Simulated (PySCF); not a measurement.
C$_{3}$H$_{11}$AlO, triplet, geometry from GFN2-xTB (such geometries of metal compounds can be far from the true shape) (a higher spin typed on purpose: for a closed-shell molecule this is an excited state); HF/STO-3G (PySCF).

PySCF was given this input:
```python
from pyscf import gto, scf

mol = gto.Mole()
mol.atom = '''
    Al    0.05814872   -0.68859355   -0.14483192
    C     1.27096724    0.87804515   -1.06486518
    H     2.33077306    0.74748280   -0.89608547
    H     0.94765779    1.85868433   -0.73040790
    H     1.03254394    0.73804567   -2.11170529
    C     1.49979497   -0.21781381    1.47134474
    H     1.71703495    0.80833994    1.76291565
    H     2.42058536   -0.72152990    1.19138237
    H     1.04116652   -0.75212693    2.30360716
    C    -1.49003158   -0.30049849   -1.49662563
    H    -1.75923201    0.74068993   -1.72039361
    H    -2.41121023   -0.80993780   -1.18749397
    H    -1.20168616   -0.75521844   -2.44918483
    O    -1.19980081    0.40647946    1.19325913
    H    -1.97186072    0.75902959    0.74104843
    H    -0.98768307    0.92802433    1.97393601
'''
mol.basis = 'sto-3g'
mol.spin = 2
mol.verbose = 4
mol.build()

mf = scf.UHF(mol)
mf.DIIS = scf.EDIIS
mf.kernel()
```

The log (banner, timings and long lists left out):

```
PySCF version 2.14.0

[INPUT] verbose = 4
[INPUT] num. atoms = 16
[INPUT] num. electrons = 50
[INPUT] charge = 0
[INPUT] spin (= nelec alpha-beta = 2S) = 2
[INPUT] symmetry False subgroup None
[INPUT] Mole.unit = angstrom
[INPUT] Symbol           X                Y                Z      unit          X                Y                Z       unit  Magmom
[...]
nuclear repulsion = 231.461851049154
number of shells = 28
number of NR pGTOs = 120
number of NR cGTOs = 40
basis = sto-3g
ecp = {}

******** <class 'pyscf.scf.uhf.UHF'> ********
method = UHF
initial guess = minao
damping factor = 0
level_shift factor = 0
DIIS = <class 'pyscf.scf.diis.EDIIS'>
diis_start_cycle = 1
diis_space = 8
diis_damp = 0
SCF conv_tol = 1e-09
SCF conv_tol_grad = None
SCF max_cycles = 50
direct_scf = True
direct_scf_tol = 1e-13
number electrons alpha = 26  beta = 24
Set gradient conv threshold to 3.16228e-05
init E= -431.129225857551

cycle= 1 E= -431.194151052577  delta_E= -0.0649  |g|= 0.323  |ddm|= 3.11
cycle= 2 E= -431.284414644737  delta_E= -0.0903  |g|= 0.0816  |ddm|= 0.582
cycle= 3 E= -431.292579632952  delta_E= -0.00816  |g|= 0.0324  |ddm|= 0.169
cycle= 4 E= -431.294173129556  delta_E= -0.00159  |g|= 0.0168  |ddm|= 0.076
cycle= 5 E= -431.294631184533  delta_E= -0.000458  |g|= 0.01  |ddm|= 0.0379
cycle= 6 E= -431.294799206602  delta_E= -0.000168  |g|= 0.0065  |ddm|= 0.0221
cycle= 7 E= -431.294799206602  delta_E= -5.68e-13  |g|= 0.0065  |ddm|= 5.22e-13
cycle= 8 E= -431.2948715886  delta_E= -7.24e-05  |g|= 0.0044  |ddm|= 0.0139
cycle= 9 E= -431.294871588599  delta_E= 2.27e-13  |g|= 0.0044  |ddm|= 4.36e-13
cycle= 10 E= -431.294906348713  delta_E= -3.48e-05  |g|= 0.00308  |ddm|= 0.00951
cycle= 11 E= -431.294906348711  delta_E= 1.59e-12  |g|= 0.00308  |ddm|= 4.75e-12
cycle= 12 E= -431.294924450833  delta_E= -1.81e-05  |g|= 0.00221  |ddm|= 0.00683
cycle= 13 E= -431.294924450832  delta_E= 4.55e-13  |g|= 0.00221  |ddm|= 5.26e-13
cycle= 14 E= -431.294924450833  delta_E= -6.82e-13  |g|= 0.00221  |ddm|= 2.15e-12
cycle= 15 E= -431.294934540647  delta_E= -1.01e-05  |g|= 0.00163  |ddm|= 0.00512
cycle= 16 E= -431.294934540647  delta_E= -4.55e-13  |g|= 0.00163  |ddm|= 1.84e-12
cycle= 17 E= -431.29493602806  delta_E= -1.49e-06  |g|= 0.00154  |ddm|= 0.0009
cycle= 18 E= -431.294941430853  delta_E= -5.4e-06  |g|= 0.00118  |ddm|= 0.00377
cycle= 19 E= -431.294941877059  delta_E= -4.46e-07  |g|= 0.00114  |ddm|= 0.00036
[...]
cycle= 22 E= -431.294944950834  delta_E= -2.55e-08  |g|= 0.000909  |ddm|= 2.57e-05
cycle= 23 E= -431.294945080771  delta_E= -1.3e-07  |g|= 0.000899  |ddm|= 0.000132
cycle= 24 E= -431.294947151174  delta_E= -2.07e-06  |g|= 0.000725  |ddm|= 0.00232
cycle= 25 E= -431.294947153948  delta_E= -2.77e-09  |g|= 0.000725  |ddm|= 3.44e-06
cycle= 26 E= -431.294947382279  delta_E= -2.28e-07  |g|= 0.000705  |ddm|= 0.000287
cycle= 27 E= -431.294948646084  delta_E= -1.26e-06  |g|= 0.000587  |ddm|= 0.00175
cycle= 28 E= -431.294948669452  delta_E= -2.34e-08  |g|= 0.000585  |ddm|= 3.53e-05
cycle= 29 E= -431.294948825036  delta_E= -1.56e-07  |g|= 0.00057  |ddm|= 0.000239
cycle= 30 E= -431.294949685399  delta_E= -8.6e-07  |g|= 0.00048  |ddm|= 0.00144
cycle= 31 E= -431.294949695617  delta_E= -1.02e-08  |g|= 0.000479  |ddm|= 1.87e-05
cycle= 32 E= -431.294949801926  delta_E= -1.06e-07  |g|= 0.000468  |ddm|= 0.000197
cycle= 33 E= -431.29495001459  delta_E= -2.13e-07  |g|= 0.000444  |ddm|= 0.000408
cycle= 34 E= -431.294950425002  delta_E= -4.1e-07  |g|= 0.000394  |ddm|= 0.000854
cycle= 35 E= -431.294950460207  delta_E= -3.52e-08  |g|= 0.00039  |ddm|= 7.81e-05
cycle= 36 E= -431.294950588026  delta_E= -1.28e-07  |g|= 0.000374  |ddm|= 0.000291
cycle= 37 E= -431.294950920012  delta_E= -3.32e-07  |g|= 0.000328  |ddm|= 0.000819
cycle= 38 E= -431.294950941468  delta_E= -2.15e-08  |g|= 0.000325  |ddm|= 5.68e-05
cycle= 39 E= -431.294951010039  delta_E= -6.86e-08  |g|= 0.000315  |ddm|= 0.000185
cycle= 40 E= -431.294951095607  delta_E= -8.56e-08  |g|= 0.000302  |ddm|= 0.000239
cycle= 41 E= -431.294951281666  delta_E= -1.86e-07  |g|= 0.000272  |ddm|= 0.000558
cycle= 42 E= -431.294951302595  delta_E= -2.09e-08  |g|= 0.000269  |ddm|= 6.66e-05
cycle= 43 E= -431.294951359176  delta_E= -5.66e-08  |g|= 0.000259  |ddm|= 0.000184
cycle= 44 E= -431.294951487053  delta_E= -1.28e-07  |g|= 0.000235  |ddm|= 0.000444
cycle= 45 E= -431.294951446337  delta_E= 4.07e-08  |g|= 0.000243  |ddm|= 0.000146
cycle= 46 E= -431.294951555762  delta_E= -1.09e-07  |g|= 0.000222  |ddm|= 0.000404
cycle= 47 E= -431.294951595094  delta_E= -3.93e-08  |g|= 0.000214  |ddm|= 0.000155
cycle= 48 E= -431.294951633232  delta_E= -3.81e-08  |g|= 0.000206  |ddm|= 0.000156
cycle= 49 E= -431.294951646137  delta_E= -1.29e-08  |g|= 0.000203  |ddm|= 5.41e-05
cycle= 50 E= -431.294951717277  delta_E= -7.11e-08  |g|= 0.000187  |ddm|= 0.000312
SCF not converged.
SCF energy = -431.294951717277 after 50 cycles  <S^2> = 2.0558662  2S+1 = 3.0370157
```

Convergence was not reached.
